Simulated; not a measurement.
Computed with an electronic-structure code on PBE0-D4/def2-TZVP structures; ΔE is electronic, products minus reactants. CCSD(T)/CBS is the MP2 limit (def2-TZVPP, def2-QZVPP) plus CCSD(T) − MP2 in def2-TZVPP, frozen cores. This one scheme is used for every species. One conformer a species, not always the lowest.

`C=N[SiH2]N` + `N[SiH](S)Cl` → `N[SiH2]S[SiH](N)Cl` + `C=N`  (ligand exchange at the Si–N bond)

```
             species  MP2/CBS(def2) energy (Eh)
        `C=N[SiH2]N`                 -440.09812
       `N[SiH](S)Cl`                -1203.78041
`N[SiH2]S[SiH](N)Cl`                -1549.40164
               `C=N`                  -94.48959
```

(1) Work out ΔE.

Largest T1 diagnostic among the species: 0.012.

Answers

(1) ΔE = (-1549.40164) + (-94.48959) − (-440.09812) − (-1203.78041) = -0.01270 Eh = -33.3 kJ/mol. CCSD(T)/CBS gives -31.3 kJ/mol.

The D4 term adds −15.0 kJ/mol with B3LYP and −8.7 kJ/mol with PBE0; it sums over pairs of atoms, weighted by their polarisabilities, and B3LYP, whose exchange is more repulsive, gets the larger term. In def2-TZVPP, CCSD(T) changes the Hartree–Fock value by −20.4 kJ/mol (the triples alone add −3.7 kJ/mol) and MP2 changes it by −22.5 kJ/mol.

B3LYP here is the variant with VWN-RPA as its local correlation; programs differ in this.

Wall-clock times of runs on species here: PBE0-D4/def2-TZVP vibrational analysis (3 runs), 11 s to 2.3 min each. They ran on 2 threads of Arm Neoverse V2 or Intel Xeon Platinum 8488C (where recorded). Some shared hosts; development build.
